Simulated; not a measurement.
Reactions of `[F][InH][SH]`.

Program: an electronic-structure code. Geometries: PBE0-D4/def2-TZVP. ΔE: electronic, gas phase. CCSD(T)/CBS is the MP2 limit (def2-TZVPP, def2-QZVPP) plus CCSD(T) − MP2 in def2-TZVPP, frozen cores. This one scheme is used for every species. def2 core potentials past Kr. For Br, I, In outer-core shells are correlated without core-valence functions, which leaves a few kJ/mol of doubt a bond. Scalar relativity is left out up to krypton. One conformer a species, not always the lowest.

Q: Order these by ΔE at CCSD(T)/CBS, lowest first. (An estimate is asked.)
A. `[F][InH][SH]` + HCl → `[F][InH][Cl]` + H₂S
B. `[F][InH][SH]` + HI → `[F][InH][I]` + H₂S
C. `[F][InH][SH]` + H₂ → `[F][InH2]` + H₂S
D. `[F][InH][SH]` + `C=C(C)CS` → `[CH3][InH][SH]` + `C=C(F)CS`
E. `[F][InH][SH]` + `C[N](C)[Al]([SH])[Br]` → `C[N](C)[In]([F])[SH]` + `[SH][AlH][Br]`

A: B (-12.9 kcal/mol), A (-5.0 kcal/mol), C (+18.3 kcal/mol), E (+20.4 kcal/mol), D (+29.8 kcal/mol).

Largest T1 diagnostic: 0.016, for `[F][InH2]`.

Wall times of runs on species here: PBE0-D4/def2-TZVP vibrational analysis (11 runs), 0.15 s to 2.2 min each. They ran on 2 to 4 threads of AMD EPYC 7R13 (where recorded). Some shared hosts; development build.
